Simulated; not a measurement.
Question: These are the eigenvalues of the occupied orbitals of an atom or ion with whole-number occupations (hartree). Method: scalar-relativistic Kohn-Sham, r2SCAN, spin-polarised, spherical densities, finite nucleus; meta-GGA in the generalised Kohn-Sham scheme; Fermi nuclear charge, rms radius of each element as measured or else 0.836 A^(1/3) + 0.57 fm; computed with a radial shooting solver on a logarithmic mesh with Libxc functionals.

| orbital | eigenvalue |
|---|---|
| 1s down | -4168.157 |
| 1s up | -4168.156 |
| 2s up | -789.4807 |
| 2s down | -789.4246 |
| 2p up | -661.0628 |
| 2p down | -661.0163 |
| 3s up | -209.9418 |
| 3s down | -209.9308 |
| 3p up | -174.0481 |
| 3p down | -174.0330 |
| 3d up | -142.2623 |
| 3d down | -142.2264 |
| 4s up | -64.01485 |
| 4s down | -63.97299 |
| 4p up | -52.20100 |
| 4p down | -52.16615 |
| 4d up | -40.06127 |
| 4d down | -40.01580 |
| 4f up | -27.16383 |
| 4f down | -27.10988 |
| 5s up | -24.55296 |
| 5s down | -24.32432 |
| 5p up | -20.69658 |
| 5p down | -20.42717 |
| 5d up | -16.39383 |

Which element is it, and in what charge state? The configuration may be excited. Open shells, if any, are filled with parallel spins first.

Answer: Z = 91, protactinium, charge +19: Pa19+ in [Xe] 4f14 5d4. The list shows which subshells hold electrons but not how many an open one holds; the 1s level, -4168.2 hartree, gives Z - s = 91.3 by -(Z - s)^2/2, which with screening and relativity narrows Z to a few neighbours, and the depths of the outer levels then fix element, charge and occupations together.

Time and hardware: the run behind this took 0.24 s (wall time) on one thread (processor not recorded).
